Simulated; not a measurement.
Question: These are the eigenvalues of the occupied orbitals of an atom or ion with whole-number occupations (eV). Method: scalar-relativistic Kohn-Sham, PBE, spin-unpolarised, spherical densities, point nucleus; computed with a radial shooting solver on a logarithmic mesh with Libxc functionals.

1s: -136522.4
2s: -29355.15
2p: -24634.81
3s: -10378.15
3p: -9067.749
3d: -8079.255
4s: -5096.386
4p: -4604.847

Which element is it, and in what charge state? The configuration may be excited.

Answer: Z = 97, berkelium, charge +65: Bk65+ in [Ar] 3d10 4s2 4p2. The list shows which subshells hold electrons but not how many an open one holds; the 1s level, -5017.1 hartree, gives Z - s = 100.2 by -(Z - s)^2/2, which with screening and relativity narrows Z to a few neighbours, and the depths of the outer levels then fix element, charge and occupations together.

The run behind this needed 0.11 s of wall time on one thread (processor not recorded).
